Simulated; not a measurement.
PBE against PBE0 for F2H3Si2, multiplicity 2. Each level is taken at its own relaxed geometries (where no basis is named, def2-TZVP; DFT functionals carry a dispersion term only where D3 is named).

The structure compared is the lowest at PBE0 among those that both levels reach and that pass the checks made (modes over 15 cm⁻¹, clear bonding, no singlet with degenerate open orbitals and, where defined, T1 under 0.022 for singlets or 0.03 for open shells and <S²> within 0.1 of the pure value). Its geometry at PBE0:

```xyz
7

F     -1.6911     1.2959    -0.1975
F     -1.2585    -0.5816     1.4711
Si     1.3320     0.2412    -0.3783
Si    -0.9387    -0.0949    -0.0118
H      2.1178    -1.0181    -0.4602
H      1.9862     1.2334     0.5136
H     -1.5474    -1.0758    -0.9369
```
Charge 0, spin multiplicity 2.

| quantity | PBE | PBE0 | PBE − PBE0 |
|---|---|---|---|
| F[SiH][SiH2]F (C1) above F[SiH](F)[SiH2] (C1) (kcal/mol) | 8.6 | 9.4 | -0.7 |
| F[Si](F)[SiH3] (Cs) above F[SiH](F)[SiH2] (C1) (kcal/mol) | 1.3 | 2.7 | -1.5 |
| mean F–Si bond (Å) | 1.613 | 1.593 | +0.020 |
| mean Si–H bond (Å) | 1.494 | 1.484 | +0.010 |
| mean Si–Si bond (Å) | 2.334 | 2.324 | +0.010 |
| highest mode (cm⁻¹) | 2187 | 2258 | -71 |
| harmonic zero-point energy (kcal/mol) | 18.22 | 18.93 | -0.71 |

Energy differences are electronic, without zero-point terms. The ab initio and DFT runs are unrestricted. Only some starts were tried; other isomers or loose complexes may lie lower. Modes are matched by rank, not by symmetry. 

PBE0 is itself an approximate functional, so these are differences between two approximations. Differences are taken before rounding.
Like structures have the same bonds, angles within 12° and torsions within 30°; open shells and d-metal species must also agree within 0.045 Å and 12 % in the top mode, and such a diatomic may not be both longer by over 0.015 Å and stiffer by over 3 % at one level, to screen out the grossest mismatches of electronic state.
Bonds are judged by distance (1.2 times the sum of covalent radii, 1.32 for bridging hydrogen, 1.5 where pieces are held stiffly; atoms across a flat four-ring of two O, N, S or halogen bridges, and doubly bridged s-block atoms, are not joined).
